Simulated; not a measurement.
Reaction R1 + R2 → P1, each structure at its B3LYP-D3(BJ)/def2-SVP stationary point, reached from a drawn start (curvature not checked).
R1: C4H9F5O6Si2 (SMILES O[Si](O)(O)O[Si](O)(O)CCC(F)(F)C(F)(F)F), charge 0, multiplicity 1.
P1, C4H11F5O7Si2 (SMILES O.O[Si](O)(O)O[Si](O)(O)CCC(F)(F)C(F)(F)F) (charge 0, multiplicity 1):
```xyz
29

O     -0.056    -1.189     1.009
Si    -0.404     0.146     0.043
O     -0.225     1.569     0.854
C      0.666     0.197    -1.488
C      2.056     0.829    -1.330
C      3.008    -0.009    -0.506
F      3.098    -1.273    -0.989
F      2.570    -0.115     0.793
C      4.444     0.554    -0.428
F      5.212    -0.214     0.341
F      4.427     1.790     0.080
F      4.980     0.606    -1.652
O     -1.983    -0.102    -0.384
Si    -3.415     0.281     0.357
O     -4.475     1.016    -0.667
O     -4.125    -1.037     0.998
O     -2.927     1.431     1.475
H      0.842    -1.200     1.368
H     -1.048     1.823     1.315
H      0.752    -0.815    -1.914
H      0.098     0.793    -2.221
H      2.533     0.972    -2.312
H      1.986     1.816    -0.848
H     -5.145     0.434    -1.044
H     -3.493    -1.740     1.306
H     -3.624     1.843     1.998
O     -2.204    -2.798     1.566
H     -2.165    -3.348     0.771
H     -1.382    -2.262     1.508
```
R2: H2O (SMILES O), charge 0, multiplicity 1.

P less R. No zero-point or thermal terms. One arrangement of each flexible species, with no search for the lowest. No counterpoise correction.

Programs: an electronic-structure code (Gaussian orbitals). No computed number here is a measurement.

Total energies in hartree:

| structure | PBE/def2-TZVPP | r2SCAN/def2-TZVPP | wB97M-V/def2-TZVPP |
|---|---|---|---|
| R1 | -1686.886227 | -1687.789721 | -1688.020169 |
| P1 | -1763.286746 | -1764.233164 | -1764.473359 |
| R2 | -76.380213 | -76.423123 | -76.433278 |

Question: Work out the reaction energy at each level in kJ/mol (1 hartree = 2625.49964 kJ/mol), and say how far PBE/def2-TZVPP lies from wB97M-V/def2-TZVPP.

Answer: 
- PBE/def2-TZVPP: (-1763.286746) − (-1686.886227) − (-76.380213) = -0.020306 hartree = -53.3 kJ/mol
- r2SCAN/def2-TZVPP: (-1764.233164) − (-1687.789721) − (-76.423123) = -0.020320 hartree = -53.4 kJ/mol
- wB97M-V/def2-TZVPP: (-1764.473359) − (-1688.020169) − (-76.433278) = -0.019912 hartree = -52.3 kJ/mol
PBE/def2-TZVPP less wB97M-V/def2-TZVPP: -1.0 kJ/mol. wB97M-V/def2-TZVPP is the level counted from, a functional with errors of its own; no coupled-cluster or measured value stands here.

The program is a code for electronic structure.
